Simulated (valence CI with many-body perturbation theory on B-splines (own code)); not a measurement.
## Questions on Hs XXVIII

Computed by configuration interaction combined with many-body perturbation theory (CI+MBPT): three valence electrons over a frozen Dirac-Fock core [Xe] 4f14 5d10, a basis of 8 s, 8 p, 9 d, 9 f, 6 g, 3 h, 2 i functions for each j, with the one-electron correlation potential Σ1 (screened to all orders), the two-electron term Σ2, the three-electron term Σ3, Breit, model QED; selected single and double excitations, second order for the rest (own B-spline code, finite nucleus).

No measured spectrum was set against this ion. As an estimate, large intervals hold to a few tenths of a per cent, small ones and those within an open d or f shell to about a per cent. Core correlation moves these levels by up to 10000 cm⁻¹, and in measured spectra 5 to 20 % of such shifts remained as error; rates that hang on mixing are uncertain with them. The start configuration was taken from a lighter ion of the sequence.

Levels are named by their leading jj configuration (3d3/2^4 stands for four electrons in 3d with j = 3/2), which in mixed levels can hold well under half, so a name can repeat and another be missing.

Rates and lifetimes use the calculated energies. Strong lines usually hold to 10 to 20 %, long lifetimes can be off by a factor of two.

What is the ground level?

(5f5/2^3) J=9/2, composition 64 % 5f3 4I° + 30 % 5f3 2H° + 5 % 5f3 2G°, g = 0.804.

How well does LS coupling describe the low levels?

Among the lowest 20 levels the leading LS term, summed over configurations, holds 61 % on average. For single configurations the figures are 60 % in LS and 95 % in jj coupling. Terms mix most in the J = 9/2 level at 7.380 eV, where the leading one holds 35 %.

Name the longest-lived excited levels whose lifetime is computed, and their main decay.

(5f5/2^3) J=5/2 at 4.717 eV lives 261 ms, mostly by M1 to (5f5/2^3) J=3/2; (5f5/2^2 5f7/2) J=15/2 at 9.883 eV lives 44.7 ms, mostly by M1 to (5f5/2^2 5f7/2) J=13/2. The lifetime of (5f5/2^3) J=3/2 is too uncertain to give, and may be longer.

What is the ionisation energy?

693.41 eV.

Where does the other parity begin?

At (5f5/2^2 6s) J=7/2, 2.710 eV.

A run of the calculation behind this needed 2.9 min (wall time) on one thread of Intel Xeon Platinum 8488C (Sapphire Rapids). The host was shared, so the time is rough.
